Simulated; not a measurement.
`C[SiH2][SiH2][AlH2]` + `NCSP` → `C[SiH2]SP` + `NC[SiH2][AlH2]`  (redistribution)

Gas-phase electronic energies from the program, PBE0-D4/def2-TZVP geometries. CBS: MP2 limit from def2 TZ/QZ plus the TZ coupled-cluster correction, frozen cores. Functionals use def2-TZVPP. B3LYP here is the variant with VWN-RPA as its local correlation; programs differ in this. One conformer a species, not always the lowest.

```tsv
level	ΔE (kJ/mol)
B3LYP-D4	-56.7
ωB97X-V	-59.9
r2SCAN	-52.7
B3LYP	-57.3
```

**Question.** What does CCSD(T)/CBS give? (An estimate is asked.)

**Answer.** The program gave: -62.8 kJ/mol. The listed levels differ from it by 6.1, 2.9, 10.1, 5.5 kJ/mol.

Largest T1 diagnostic among the species: 0.012.

From PBE to PBE0 (25 % exact exchange), in def2-TZVPP and without D4, ΔE moves by −7.3 kJ/mol. In def2-TZVPP, CCSD(T) changes the Hartree–Fock value by +12.6 kJ/mol (the triples alone add +3.2 kJ/mol) and MP2 changes it by +6.1 kJ/mol.

CCSD(T)/CBS has its own doubt, a few kJ/mol and more with outer-core shells, so smaller differences from it don't rank the levels.

Wall-clock times of runs on species here (10 to 13 atoms): PBE0-D4/def2-TZVPP single point (4 runs), 2.1 to 4.5 s each; PBE0-D4/def2-TZVP vibrational analysis (2 runs), 1.8 to 3.3 min each. They ran on 2 to 4 threads of Arm Neoverse V1 or Arm Neoverse V2. The hosts were shared, so the times are rough. The program was a development build.
